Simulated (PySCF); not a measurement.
Al(H)(Me)2(PH3) (C2H10AlP), SMILES P.[CH3][AlH][CH3] (of its parts, which are bonded in the computed structure), neutral, multiplicity 1. Atoms are numbered in the order given.

```xyz
14

Al     0.7602     0.5231     0.0000
H      0.5266     2.1087     0.0000
C      1.2629    -0.3445     1.7076
H      0.7119     0.0547     2.5769
H      2.3356    -0.1739     1.9144
H      1.1186    -1.4392     1.6908
C      1.2629    -0.3445    -1.7076
H      2.3356    -0.1739    -1.9144
H      0.7119     0.0547    -2.5769
H      1.1186    -1.4392    -1.6908
P     -1.7702    -0.0668     0.0000
H     -2.5825     0.3847     1.0724
H     -2.1787    -1.4267     0.0000
H     -2.5825     0.3847    -1.0724
```
Charge 0, spin multiplicity 1.

Coordinates come from a B3LYP-D3(BJ)/def2-SVP optimisation.

Method: PBE/def2-TZVP run with PySCF.

Isolated molecule, no solvent.

Computed frontier levels, gap, dipole moment and polarisability:
The highest occupied level comes out as -5.97 eV and the lowest empty level comes out as -1.09 eV. The orbital gap comes out as 4.88 eV, the dipole moment is 3.55 D and the quadrupole, principal values (traceless, Buckingham form, about the centre of nuclear charge) is -5.13, -3.94, 9.08 D·Å. The mean static polarisability is 86.5 bohr³ (12.82 Å³) and the polarisability, principal values is 76.0, 86.5, 97.2 bohr³.
